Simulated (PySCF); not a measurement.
One of the candidates below gave these computed data.

All candidates are C6H5NOS.

| technique | computed result |
| --- | --- |
| 13C NMR | chemical shifts (computed TMS as zero) by class: 148.9 (1 C), 137.7 (1 C), 135.4 (2 C), 134.8 (2 C) ppm [GIAO PBE0/pcSseg-1] |
| Rotational structure | rotational constants A, B, C: 4.118, 0.859, 0.711 GHz [GFN2-xTB] |
| NMR, other nuclei | isotropic shieldings of nuclei other than C and H, by class: -108 (1 N), -207 (1 O), -106 (1 S) ppm [GIAO PBE0/pcSseg-1] |
| Dipole | 2.31 D [PBE0/pcSseg-1] |
| 1H NMR | chemical shifts (computed TMS as zero) by class: 8.56 (2 H), 7.80 (2 H), 7.75 (1 H) ppm [GIAO PBE0/pcSseg-1] |

Gas-phase values; electronic properties from PySCF, density fitting. Levels stand in brackets. Isolated species at its GFN2-xTB geometry (one conformer only). Each NMR value is the plain mean over a class of atoms that symmetry, rotation or inversion makes alike.

Question: Which candidate is it?
A. `O=S=Nc1ccccc1`
B. `Oc1c[nH]c2ccsc12`
C. `Oc1cc2[nH]ccc2s1`
D. `C#C[C@@H]1C[C@@H](C#N)[S@]1=O`

Answer: A. It is `O=S=Nc1ccccc1`. Numbering: `[O:1]=[S:2]=[N:3][c:4]1[cH:5][cH:6][cH:7][cH:8][cH:9]1`. 6 carbons fall into 4 classes; from least to most shielded: aromatic carbon bearing nitrogen [C4] (148.9 ppm), aromatic CH carbon [C7] (137.7 ppm), aromatic CH carbon [C5/C9] (135.4 ppm, 2 C), aromatic CH carbon [C6/C8] (134.8 ppm, 2 C). Hydrogen classes from least to most shielded: 2 H on the ortho carbons, C5/C9 (8.56 ppm, a mean of values up to 1.7 ppm apart in this geometry), 2 H on the meta carbons, C6/C8 (7.80 ppm), 1 H on the para carbon, C7 (7.75 ppm). The other shieldings belong to: -108 ppm, nitrogen bonded to C and S [N3]; -207 ppm, oxygen bonded to S [O1]; -106 ppm, sulfur bonded to N and O [S2]. The optimised geometry has point group Cs and is an asymmetric top.

The others, at the same levels:
- `Oc1cc2[nH]ccc2s1` fails: it has 6 carbon classes against 4; its computed 13C shifts are 172.7 (1 C), 135.2 (1 C), 120.2 (1 C), 119.1 (1 C), 106.6 (1 C), 90.8 (1 C) ppm, 1H shifts are 7.48 (1 H), 6.65 (1 H), 6.50 (1 H), 6.00 (1 H), 4.24 (1 H) ppm and rotational constant A is 3.610 GHz (against 4.118 GHz).
- `C#C[C@@H]1C[C@@H](C#N)[S@]1=O` fails: it has 6 carbon classes against 4; its computed 13C shifts are 119.9 (1 C), 88.0 (1 C), 84.7 (1 C), 59.5 (1 C), 45.6 (1 C), 27.9 (1 C) ppm, 1H shifts are 3.96 (1 H), 3.44 (1 H), 2.83 (1 H), 2.42 (1 H), 2.35 (1 H) ppm and rotational constant A is 2.695 GHz (against 4.118 GHz).
- `Oc1c[nH]c2ccsc12` fails: it has 6 carbon classes against 4; its computed 13C shifts are 145.1 (1 C), 138.0 (1 C), 129.5 (1 C), 120.4 (1 C), 114.6 (1 C), 107.6 (1 C) ppm, 1H shifts are 7.22 (1 H), 6.86 (1 H), 6.86 (1 H), 6.62 (1 H), 3.57 (1 H) ppm and rotational constant A is 2.522 GHz (against 4.118 GHz).

Each candidate is one conformer, not necessarily the lowest. The conformers computed, where there is a choice (atom-mapped SMILES and torsion angles):
- `[O:1]=[S:2]=[N:3][c:4]1[cH:5][cH:6][cH:7][cH:8][cH:9]1`: S2–N3–C4–C5 179°
- `[OH:1][c:2]1[cH:3][c:4]2[nH:5][cH:6][cH:7][c:8]2[s:9]1`: H–O1–C2–C3 0°
- `[OH:1][c:2]1[cH:3][nH:4][c:5]2[cH:6][cH:7][s:8][c:9]12`: H–O1–C2–C3 180°

Timing: 4 timed runs behind this (PBE0/pcSseg-1 NMR shielding; inputs of 14 atoms) took 23 to 31 s of wall time each, on one thread of Arm Neoverse V1 (where recorded). Some hosts were shared with other jobs, which can slow a run.
